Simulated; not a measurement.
Values are calculated unless marked as measured or tabulated.
Question: Coulomb parameter of the 3d shell of the copper ion Cu3+ in the model configuration [Ar] 3d7 4p1, as a second difference U = [E(n + 1) + E(n - 1) - 2 E(n)] / (1)^2 with all orbitals relaxed. "Bare": the charge of the atom changes with n. "Screened": the 4p shell takes up the change at fixed total charge, which measures U(3d,3d) + U(4p,4p) - 2 U(3d,4p). Level of theory: scalar-relativistic Kohn-Sham, r2SCAN, spin-unpolarised, spherical densities, finite nucleus; meta-GGA in the generalised Kohn-Sham scheme; Fermi nuclear charge, rms radius 3.8823 fm (a radial shooting solver on a logarithmic mesh with Libxc functionals). Estimate both.

Answer: U(bare) = 21.773 eV, U(screened by 4p) = 6.704 eV, against the Slater integral F0(3d,3d) = 30.855 eV with frozen orbitals.

Timing: 5 timed runs behind this needed 0.15 to 0.17 s of wall time each (median 0.17 s), on one thread (processor not recorded).
